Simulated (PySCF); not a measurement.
Si(F)(Br)2(Me), SMILES C[Si](F)(Br)Br, singlet (B3LYP/def2-SVP optimised geometry):

```
8

C     -0.570     0.612     0.000
Si     0.048    -1.138     0.000
F      1.670    -1.138     0.000
Br    -0.603    -2.235    -1.823
Br    -0.604    -2.235     1.823
H     -0.205     1.137     0.897
H     -1.670     0.635    -0.002
H     -0.203     1.138    -0.895
```

Computed with B3LYP/def2-TZVP (PySCF).

**Question.** What are the frontier orbital energies and the dipole moment?

**Answer.** HOMO-2 -8.68 eV, HOMO-1 -8.58 eV, HOMO -8.34 eV, LUMO -0.71 eV, LUMO+1 0.39 eV; dipole moment 2.13 D.

On the same geometry PBE/def2-TZVP run with PySCF gives HOMO-2 -7.64 eV, HOMO-1 -7.53 eV, HOMO -7.32 eV, LUMO -1.38 eV, LUMO+1 -0.35 eV; dipole moment 2.09 D.

Meta-Löwdin charges at B3LYP/def2-TZVP: C1 -0.61, Si2 1.16, F3 -0.49, Br4 -0.25, Br5 -0.25, H6 0.14, H7 0.15, H8 0.14.
